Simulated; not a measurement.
Reactions of CH$_{7}$ClGeSi, SMILES `[SiH3][CH2][GeH2][Cl]`.

Gas-phase electronic energies from the program, PBE0-D4/def2-TZVP geometries. CCSD(T)/CBS is the MP2 limit (def2-TZVPP, def2-QZVPP) plus CCSD(T) − MP2 in def2-TZVPP, frozen cores. This one scheme is used for every species. Elements past krypton have def2 core potentials. For Br, Ga, Ge, Te outer-core shells are correlated without core-valence functions, which leaves a few kJ/mol of doubt a bond. Scalar relativity is left out up to krypton. Each species was taken in one conformer, which may not be the lowest.

(1) Order these by ΔE at CCSD(T)/CBS, lowest first. (An estimate is asked.)
A. `[SiH3][CH2][GeH2][Cl]` + `[F][GeH2][O]C(F)(F)F` → `FC(F)(F)[O][GeH2][Cl]` + `[F][GeH2][CH2][SiH3]`
B. `[SiH3][CH2][GeH2][Cl]` + H₂Te → `[SiH3][TeH]` + `[CH3][GeH2][Cl]`
C. `[SiH3][CH2][GeH2][Cl]` + `F[SiH](Cl)C[SiH3]` → `F[SiH](Cl)[GeH2][Cl]` + `[SiH3]CC[SiH3]`
D. `[SiH3][CH2][GeH2][Cl]` + `BC` → `C[BH][GeH2][Cl]` + `C[SiH3]`
E. `[SiH3][CH2][GeH2][Cl]` + HCl → `[Cl][GeH2][Cl]` + `C[SiH3]`
F. `[SiH3][CH2][GeH2][Cl]` + `[OH][Ga]([Br])[Br]` → `[SiH3][O][Ga]([Br])[Br]` + `[CH3][GeH2][Cl]`
G. `[SiH3][CH2][GeH2][Cl]` + `N[Si](F)(F)Cl` → `F[Si](F)(Cl)[NH][GeH2][Cl]` + `C[SiH3]`

Largest T1 diagnostic: 0.012, for `[F][GeH2][O]C(F)(F)F`.

Results:

(1) F (-23.0 kcal/mol), E (-16.4 kcal/mol), B (-13.8 kcal/mol), G (-5.5 kcal/mol), D (-0.7 kcal/mol), A (+1.4 kcal/mol), C (+18.5 kcal/mol).

Wall times of runs on species here (2 to 14 atoms): PBE0-D4/def2-TZVPP single point (19 runs), 0.2 to 12 s each on 2 to 4 threads, plus one NVIDIA H100 GPU for 2 of the runs; PBE0-D4/def2-TZVP vibrational analysis (10 runs), 1.5 s to 4.3 min each on 2 to 4 threads, plus one NVIDIA H100 GPU for one of the runs. They ran on various AMD EPYC, Arm Neoverse and Intel Xeon processors (where recorded). Some hosts and some GPUs were shared, and the program was a development build.
